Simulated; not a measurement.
## Ligand exchange: C4H6O3 + Si(SiH3)F3 → C3H3FO3 + Si(CH3)(SiH3)F2

Species: C4H6O3 (propylene carbonate) `CC1COC(=O)O1`, singlet; Si(SiH3)F3, singlet; C3H3FO3 `O=C1OCC(F)O1`, singlet; Si(CH3)(SiH3)F2, singlet. The partners trade CH3 for F: C–CH3 and Si–F bonds give way to C–F and Si–CH3.

Shapes, held fixed at every level: PBE0-D4/def2-TZVP. Programs: an electronic-structure code. The zero-point and thermal change to 298 K, harmonic and unscaled (PBE0-D4/def2-TZVP), is -4.6 kJ/mol.

Task: Estimate ΔH(298 K) of this reaction.

Result: The highest level, CCSD(T)/CBS estimate, gives ΔH(298 K) = +173.2 kJ/mol; the levels span +153.9 to +177.1. The column of differences is taken from that level and isn't an error. No measured value is set beside it here. The CBS estimate extrapolates MP2 from def2-TZVPP and def2-QZVPP and adds CCSD(T) − MP2 in the triple-zeta set, cores frozen.

| level | kind | ΔH(298 K) (kJ/mol) | less CCSD(T)/CBS estimate |
| --- | --- | --- | --- |
| HF/def2-TZVPP | Hartree–Fock | +172.6 | -0.6 |
| B3LYP-D4/def2-TZVPP | global hybrid | +160.9 | -12.3 |
| PBE0-D4/def2-TZVPP | global hybrid | +155.0 | -18.2 |
| B2PLYP/def2-TZVPP | double hybrid | +167.3 | -5.9 |
| MP2/def2-TZVPP | perturbation theory | +177.1 | +3.9 |
| CCSD/def2-SVP | coupled cluster or CI | +153.9 | -19.3 |
| CCSD(T)/CBS estimate | coupled cluster or CI | +173.2 | 0.0 |

Run times: 24 of the runs behind this (inputs of 8 to 13 atoms) took 2.8 s to 5.6 min of wall time each (median 7.3 s), on 2 to 4 threads of AMD EPYC 7R13 or Arm Neoverse V1 (where recorded), plus one NVIDIA H100 GPU for 6 of the runs. Some hosts and some GPUs were shared, so the times are rough. The program was a development build.
